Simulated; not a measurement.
Ionisation ladder of selenium, from Se to Se21+. Each ion is in the ground configuration listed by NIST, and IE = E(next ion) - E(this ion). Calculated with a radial shooting solver on a logarithmic mesh with Libxc functionals: scalar-relativistic Kohn-Sham, PBEsol, spin-polarised, spherical densities, finite nucleus; open shells are filled with parallel spins first; Fermi nuclear charge, rms radius 4.14 fm.

[
 {"species": "Se", "configuration": "[Ar] 3d10 4s2 4p4", "E (hartree)": "-2428.31168", "IE, Delta-SCF (eV)": "9.518", "-e(HOMO) (eV)": "5.616", "HOMO": "4p down", "IE, NIST (eV)": "9.752", "kind": "exp.", "error (eV)": "-0.235"},
 {"species": "Se+", "configuration": "[Ar] 3d10 4s2 4p3", "E (hartree)": "-2427.96191", "IE, Delta-SCF (eV)": "21.314", "-e(HOMO) (eV)": "16.394", "HOMO": "4p up", "IE, NIST (eV)": "21.20", "kind": "exp.", "error (eV)": "+0.118"},
 {"species": "Se2+", "configuration": "[Ar] 3d10 4s2 4p2", "E (hartree)": "-2427.17865", "IE, Delta-SCF (eV)": "31.675", "-e(HOMO) (eV)": "26.381", "HOMO": "4p up", "IE, NIST (eV)": "31.70", "kind": "exp.", "error (eV)": "-0.022"},
 {"species": "Se3+", "configuration": "[Ar] 3d10 4s2 4p1", "E (hartree)": "-2426.01462", "IE, Delta-SCF (eV)": "42.561", "-e(HOMO) (eV)": "37.068", "HOMO": "4p up", "IE, NIST (eV)": "42.947", "kind": "exp.", "error (eV)": "-0.386"},
 {"species": "Se4+", "configuration": "[Ar] 3d10 4s2", "E (hartree)": "-2424.45055", "IE, Delta-SCF (eV)": "67.982", "-e(HOMO) (eV)": "61.749", "HOMO": "4s", "IE, NIST (eV)": "68.3", "kind": "semi-emp.", "error (eV)": "-0.318"},
 {"species": "Se5+", "configuration": "[Ar] 3d10 4s1", "E (hartree)": "-2421.95224", "IE, Delta-SCF (eV)": "82.907", "-e(HOMO) (eV)": "76.401", "HOMO": "4s up", "IE, NIST (eV)": "81.83", "kind": "exp.", "error (eV)": "+1.077"},
 {"species": "Se6+", "configuration": "[Ar] 3d10", "E (hartree)": "-2418.90548", "IE, Delta-SCF (eV)": "155.21", "-e(HOMO) (eV)": "139.84", "HOMO": "3d", "IE, NIST (eV)": "155.33", "kind": "exp.", "error (eV)": "-0.1"},
 {"species": "Se7+", "configuration": "[Ar] 3d9", "E (hartree)": "-2413.20159", "IE, Delta-SCF (eV)": "187.22", "-e(HOMO) (eV)": "170.94", "HOMO": "3d down", "IE, NIST (eV)": "184", "kind": "theory", "error (eV)": "+3.2"},
 {"species": "Se8+", "configuration": "[Ar] 3d8", "E (hartree)": "-2406.32128", "IE, Delta-SCF (eV)": "220.99", "-e(HOMO) (eV)": "203.85", "HOMO": "3d down", "IE, NIST (eV)": "219", "kind": "theory", "error (eV)": "+2.0"},
 {"species": "Se9+", "configuration": "[Ar] 3d7", "E (hartree)": "-2398.20018", "IE, Delta-SCF (eV)": "256.37", "-e(HOMO) (eV)": "238.45", "HOMO": "3d down", "IE, NIST (eV)": "255", "kind": "theory", "error (eV)": "+1.4"},
 {"species": "Se10+", "configuration": "[Ar] 3d6", "E (hartree)": "-2388.77872", "IE, Delta-SCF (eV)": "293.24", "-e(HOMO) (eV)": "274.61", "HOMO": "3d down", "IE, NIST (eV)": "291", "kind": "theory", "error (eV)": "+2.2"},
 {"species": "Se11+", "configuration": "[Ar] 3d5", "E (hartree)": "-2378.00235", "IE, Delta-SCF (eV)": "343.34", "-e(HOMO) (eV)": "323.17", "HOMO": "3d up", "IE, NIST (eV)": "343", "kind": "theory", "error (eV)": "+0.4"},
 {"species": "Se12+", "configuration": "[Ar] 3d4", "E (hartree)": "-2365.38477", "IE, Delta-SCF (eV)": "384.78", "-e(HOMO) (eV)": "363.86", "HOMO": "3d up", "IE, NIST (eV)": "383", "kind": "theory", "error (eV)": "+1.8"},
 {"species": "Se13+", "configuration": "[Ar] 3d3", "E (hartree)": "-2351.24435", "IE, Delta-SCF (eV)": "427.68", "-e(HOMO) (eV)": "406.05", "HOMO": "3d up", "IE, NIST (eV)": "426", "kind": "theory", "error (eV)": "+1.7"},
 {"species": "Se14+", "configuration": "[Ar] 3d2", "E (hartree)": "-2335.52728", "IE, Delta-SCF (eV)": "471.96", "-e(HOMO) (eV)": "449.66", "HOMO": "3d up", "IE, NIST (eV)": "473", "kind": "theory", "error (eV)": "-1.0"},
 {"species": "Se15+", "configuration": "[Ar] 3d1", "E (hartree)": "-2318.18304", "IE, Delta-SCF (eV)": "517.50", "-e(HOMO) (eV)": "494.60", "HOMO": "3d up", "IE, NIST (eV)": "517", "kind": "theory", "error (eV)": "+0.5"},
 {"species": "Se16+", "configuration": "[Ar]", "E (hartree)": "-2299.16530", "IE, Delta-SCF (eV)": "653.33", "-e(HOMO) (eV)": "632.00", "HOMO": "3p", "IE, NIST (eV)": "651", "kind": "semi-emp.", "error (eV)": "+2.8"},
 {"species": "Se17+", "configuration": "[Ne] 3s2 3p5", "E (hartree)": "-2275.15572", "IE, Delta-SCF (eV)": "696.38", "-e(HOMO) (eV)": "674.99", "HOMO": "3p down", "IE, NIST (eV)": "693", "kind": "semi-emp.", "error (eV)": "+3.0"},
 {"species": "Se18+", "configuration": "[Ne] 3s2 3p4", "E (hartree)": "-2249.56413", "IE, Delta-SCF (eV)": "739.17", "-e(HOMO) (eV)": "718.03", "HOMO": "3p down", "IE, NIST (eV)": "740", "kind": "semi-emp.", "error (eV)": "-0.6"},
 {"species": "Se19+", "configuration": "[Ne] 3s2 3p3", "E (hartree)": "-2222.39997", "IE, Delta-SCF (eV)": "796.65", "-e(HOMO) (eV)": "773.94", "HOMO": "3p up", "IE, NIST (eV)": "798", "kind": "semi-emp.", "error (eV)": "-1.3"},
 {"species": "Se20+", "configuration": "[Ne] 3s2 3p2", "E (hartree)": "-2193.12345", "IE, Delta-SCF (eV)": "842.42", "-e(HOMO) (eV)": "819.68", "HOMO": "3p up", "IE, NIST (eV)": "846", "kind": "semi-emp.", "error (eV)": "-3.4"},
 {"species": "Se21+", "configuration": "[Ne] 3s2 3p1", "E (hartree)": "-2162.16519", "IE, Delta-SCF (eV)": "887.81", "-e(HOMO) (eV)": "865.38", "HOMO": "3p up", "IE, NIST (eV)": "887", "kind": "semi-emp.", "error (eV)": "+0.8"}
]

Reference values: NIST Atomic Spectra Database (exp. = measured, semi-emp. = semi-empirical, theory = theoretical value adopted there). Errors are taken from the NIST values before rounding. The ionisation energy per charge of the ion left behind rises most, in proportion, at Se6+ ([Ar] 3d10), from 13.818 to 22.173 eV. Against the entries that are not theoretical the mean signed error is -0.1 % and the largest -2.4 %. Open shells are spherical and high-spin; term and fine-structure splittings are not resolved.

Cost: 23 timed runs behind this took 0.08 to 0.16 s of wall time each (median 0.11 s), on one thread (processor not recorded).
